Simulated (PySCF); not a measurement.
Basis-set dependence of population analyses: `B[AsH]CC=C`

Species: C₃H₈AsB.
Geometry (PBE0-D3(BJ)/def2-SVP, Å), atoms numbered from 1 in this order:
```xyz
13
C3H8AsB angstrom
B      2.5842   -0.1624    0.1704
As     0.9366    0.2035   -0.8446
C     -0.4944   -0.7790    0.1233
C     -1.8250   -0.5284   -0.4936
C     -2.8226    0.1370    0.0930
H      3.4550    0.6725    0.2092
H      2.7871   -1.2736    0.5975
H      0.6188    1.6241   -0.4242
H     -0.2052   -1.8390    0.0389
H     -0.4842   -0.5035    1.1868
H     -1.9639   -0.9071   -1.5145
H     -2.7225    0.5400    1.1064
H     -3.7750    0.3015   -0.4168
```

PBE0 throughout (PySCF), one geometry, spherical d and f functions. Isolated species at its PBE0-D3(BJ)/def2-SVP geometry (one conformer only). The calculation is non-relativistic, for arsenic too. Atoms taken as equivalent share a column and are averaged. The first 7 of 11 kinds of atom are listed.

Mulliken charges (e):

```csv
basis,functions,B1,As2,C3,C4,C5,H6/H7,H8
STO-3G,46,-0.006,+0.221,-0.251,-0.081,-0.176,-0.041,-0.043
pcSseg-0,77,-0.134,+0.149,-0.867,-0.211,-0.403,+0.068,+0.081
6-31G,79,-0.108,+0.277,-0.636,-0.076,-0.353,+0.003,-0.019
6-31G*,104,-0.029,-0.023,-0.483,-0.087,-0.393,+0.015,+0.062
cc-pVDZ,123,-0.085,+0.118,-0.182,-0.104,-0.031,+0.006,+0.010
def2-SVP,128,-0.045,+0.092,-0.186,-0.097,-0.078,+0.003,+0.001
pcSseg-1,149,+0.029,-0.105,-0.335,-0.203,-0.168,+0.021,+0.068
aug-cc-pVDZ,200,-1.406,+0.065,+0.023,+1.180,+0.362,+0.685,+0.281
def2-TZVP,220,-0.129,+0.017,-0.268,-0.104,-0.290,+0.030,+0.055
cc-pVTZ,275,-0.179,+0.149,-0.236,-0.112,-0.277,+0.040,-0.014
pcSseg-2,319,+0.156,-0.098,+0.022,-0.130,-0.105,-0.050,-0.007
```

IAO charges (e):

```json
{"basis": "STO-3G", "functions": "46", "B1": "-0.204", "As2": "+0.443", "C3": "-0.440", "C4": "-0.140", "C5": "-0.273", "H6/H7": "+0.004", "H8": "-0.066"}
{"basis": "pcSseg-0", "functions": "77", "B1": "-0.239", "As2": "+0.282", "C3": "-0.434", "C4": "-0.132", "C5": "-0.308", "H6/H7": "+0.035", "H8": "+0.001"}
{"basis": "6-31G", "functions": "79", "B1": "-0.230", "As2": "+0.291", "C3": "-0.429", "C4": "-0.130", "C5": "-0.324", "H6/H7": "+0.033", "H8": "-0.015"}
{"basis": "6-31G*", "functions": "104", "B1": "-0.193", "As2": "+0.270", "C3": "-0.406", "C4": "-0.127", "C5": "-0.313", "H6/H7": "+0.024", "H8": "-0.014"}
{"basis": "cc-pVDZ", "functions": "123", "B1": "-0.220", "As2": "+0.294", "C3": "-0.411", "C4": "-0.127", "C5": "-0.318", "H6/H7": "+0.029", "H8": "-0.018"}
{"basis": "def2-SVP", "functions": "128", "B1": "-0.211", "As2": "+0.299", "C3": "-0.407", "C4": "-0.124", "C5": "-0.309", "H6/H7": "+0.025", "H8": "-0.020"}
{"basis": "pcSseg-1", "functions": "149", "B1": "-0.219", "As2": "+0.301", "C3": "-0.416", "C4": "-0.128", "C5": "-0.319", "H6/H7": "+0.028", "H8": "-0.018"}
{"basis": "aug-cc-pVDZ", "functions": "200", "B1": "-0.220", "As2": "+0.291", "C3": "-0.416", "C4": "-0.130", "C5": "-0.332", "H6/H7": "+0.030", "H8": "-0.015"}
{"basis": "def2-TZVP", "functions": "220", "B1": "-0.223", "As2": "+0.303", "C3": "-0.423", "C4": "-0.129", "C5": "-0.331", "H6/H7": "+0.030", "H8": "-0.019"}
{"basis": "cc-pVTZ", "functions": "275", "B1": "-0.223", "As2": "+0.301", "C3": "-0.423", "C4": "-0.129", "C5": "-0.331", "H6/H7": "+0.030", "H8": "-0.018"}
{"basis": "pcSseg-2", "functions": "319", "B1": "-0.220", "As2": "+0.300", "C3": "-0.423", "C4": "-0.129", "C5": "-0.332", "H6/H7": "+0.029", "H8": "-0.018"}
```

Hirshfeld charges (e):

| basis | functions | B1 | As2 | C3 | C4 | C5 | H6/H7 | H8 |
| --- | --- | --- | --- | --- | --- | --- | --- | --- |
| STO-3G | 46 | +0.093 | +0.078 | -0.031 | -0.029 | -0.073 | -0.071 | -0.012 |
| pcSseg-0 | 77 | +0.048 | +0.125 | -0.092 | -0.041 | -0.101 | -0.059 | -0.018 |
| 6-31G | 79 | +0.051 | +0.075 | -0.092 | -0.038 | -0.106 | -0.050 | -0.019 |
| 6-31G* | 104 | +0.065 | +0.048 | -0.088 | -0.040 | -0.105 | -0.050 | -0.011 |
| cc-pVDZ | 123 | +0.056 | +0.101 | -0.099 | -0.042 | -0.105 | -0.056 | -0.020 |
| def2-SVP | 128 | +0.055 | +0.104 | -0.101 | -0.042 | -0.106 | -0.056 | -0.019 |
| pcSseg-1 | 149 | +0.060 | +0.109 | -0.107 | -0.046 | -0.106 | -0.057 | -0.020 |
| aug-cc-pVDZ | 200 | +0.056 | +0.112 | -0.120 | -0.052 | -0.111 | -0.054 | -0.018 |
| def2-TZVP | 220 | +0.057 | +0.108 | -0.114 | -0.050 | -0.110 | -0.055 | -0.018 |
| cc-pVTZ | 275 | +0.056 | +0.104 | -0.113 | -0.046 | -0.109 | -0.054 | -0.020 |
| pcSseg-2 | 319 | +0.057 | +0.109 | -0.119 | -0.050 | -0.110 | -0.054 | -0.018 |

Some averages cover members that differ in this geometry, most widely: H6/H7, Mulliken in aug-cc-pVDZ +0.631 to +0.740 e.

**Question.** Which scheme is steadiest as the basis changes?

**Answer.** Largest range over the bases for any column: Hirshfeld 0.09 e, IAO 0.17 e, Mulliken 1.56 e. Hirshfeld charges move least and Mulliken charges most, counted in e. Without the minimal STO-3G basis the ranges are Hirshfeld 0.08, IAO 0.05, Mulliken 1.56 e.

**Question.** How much do the charges still move between the two largest bases, cc-pVTZ and pcSseg-2?

**Answer.** At most, over all atoms: Mulliken 0.335 e, IAO 0.003 e, Hirshfeld 0.006 e.

**Question.** What do the same runs give for the total energy, the frontier levels and the dipole moment?

**Answer.** 
```json
{"basis": "STO-3G", "energy (Eh)": "-2352.4240", "HOMO (eV)": "-4.60", "LUMO (eV)": "1.42", "μ (D)": "0.90"}
{"basis": "pcSseg-0", "energy (Eh)": "-2376.4808", "HOMO (eV)": "-7.07", "LUMO (eV)": "-1.96", "μ (D)": "1.12"}
{"basis": "6-31G", "energy (Eh)": "-2378.9457", "HOMO (eV)": "-6.83", "LUMO (eV)": "-1.65", "μ (D)": "1.18"}
{"basis": "6-31G*", "energy (Eh)": "-2379.0461", "HOMO (eV)": "-6.82", "LUMO (eV)": "-1.59", "μ (D)": "1.13"}
{"basis": "cc-pVDZ", "energy (Eh)": "-2379.3190", "HOMO (eV)": "-6.89", "LUMO (eV)": "-1.79", "μ (D)": "0.96"}
{"basis": "def2-SVP", "energy (Eh)": "-2378.9627", "HOMO (eV)": "-6.93", "LUMO (eV)": "-1.84", "μ (D)": "0.96"}
{"basis": "pcSseg-1", "energy (Eh)": "-2379.0879", "HOMO (eV)": "-7.02", "LUMO (eV)": "-1.91", "μ (D)": "0.96"}
{"basis": "aug-cc-pVDZ", "energy (Eh)": "-2379.3282", "HOMO (eV)": "-6.98", "LUMO (eV)": "-1.92", "μ (D)": "0.99"}
{"basis": "def2-TZVP", "energy (Eh)": "-2379.3923", "HOMO (eV)": "-6.97", "LUMO (eV)": "-1.90", "μ (D)": "0.97"}
{"basis": "cc-pVTZ", "energy (Eh)": "-2379.4318", "HOMO (eV)": "-6.98", "LUMO (eV)": "-1.90", "μ (D)": "1.00"}
{"basis": "pcSseg-2", "energy (Eh)": "-2379.4361", "HOMO (eV)": "-7.00", "LUMO (eV)": "-1.94", "μ (D)": "0.97"}
```

The dipole is fixed by the density alone, so its range of 0.28 D shows that the density itself changes with the basis, not only its division among atoms.

Run times: 11 timed runs behind this (inputs of 13 atoms) needed 3.9 to 54 s of wall time each (median 14 s), on one thread of Arm Neoverse V1 or Arm Neoverse V2. For example: PBE0/STO-3G NMR shielding, 3.9 s; PBE0/6-31G NMR shielding, 7.3 s; PBE0/cc-pVDZ NMR shielding, 11 s; PBE0/def2-SVP NMR shielding, 16 s; PBE0/def2-TZVP NMR shielding, 27 s; PBE0/pcSseg-2 NMR shielding, 54 s. This isn't a like-for-like benchmark. The hosts were shared with other jobs, which can slow a run.
